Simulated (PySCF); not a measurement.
## Distorted geometries of Ra(CCH)2

Ra(CCH)2 (singlet). PySCF 2.14.0, RKS TPSS, Ra CRENBL with ECP78, C def2-SVP, H def2-SVP; non-relativistic Hamiltonian with scalar-relativistic core potentials where named; density fitting; no spin-orbit coupling. Relaxed geometry:

```xyz
7

Ra   -1.6244    0.3407    0.0000
C    -0.2246    0.0471    2.3037
C     0.3207   -0.0673    3.4143
H     0.8082   -0.1696    4.3721
C    -0.2246    0.0471   -2.3037
C     0.3207   -0.0673   -3.4143
H     0.8082   -0.1696   -4.3721
```

**Question.** Order these distorted geometries by energy above the relaxed one, lowest first.
A.
```xyz
7

Ra   -1.6441    0.3343   -0.0136
C    -0.2056    0.0207    2.3161
C     0.3391   -0.0533    3.4415
H     0.8345   -0.1971    4.3770
C    -0.2257    0.0511   -2.3019
C     0.3083   -0.0675   -3.4210
H     0.7776   -0.1268   -4.3980
```
B.
```xyz
7

Ra   -1.6483    0.3457   -0.0278
C    -0.2548    0.0427    2.2676
C     0.3154   -0.0555    3.4093
H     0.7911   -0.1486    4.3780
C    -0.1786    0.0518   -2.2538
C     0.3326   -0.0761   -3.3847
H     0.8267   -0.1986   -4.3886
```
C.
```xyz
7

Ra   -1.7640    0.3997   -0.1393
C    -0.2309    0.0321    2.2698
C     0.4883   -0.0596    3.6932
H     0.9571   -0.1842    4.5332
C    -0.0888    0.0654   -2.3633
C    -0.0266   -0.1771   -3.6142
H     0.8490   -0.1149   -4.3794
```

**Answer.** A (0.02 eV), B (0.10 eV), C (3.99 eV).

**Question.** Which forces (eV/Å) act in the one that lies 0.02 eV up?

**Answer.** 
```
Ra   0.18 -0.04  0.25
C    0.20  0.06  0.56
C   -0.56 -0.06 -1.21
H    0.19  0.03  0.41
C    0.11 -0.07 -0.25
C   -0.05  0.12  0.02
H   -0.08 -0.05  0.22
```
Forces carry noise of the integration grid, about 0.01 to 0.03 eV/Å.

No frequency check is given that shows the relaxed geometry to be a minimum.

Run times: 4 timed runs behind this (inputs of 7 atoms) needed 4.1 s to 2.3 min of wall time each, on 2 threads of Arm Neoverse V1. The hosts were shared, so the times are rough.
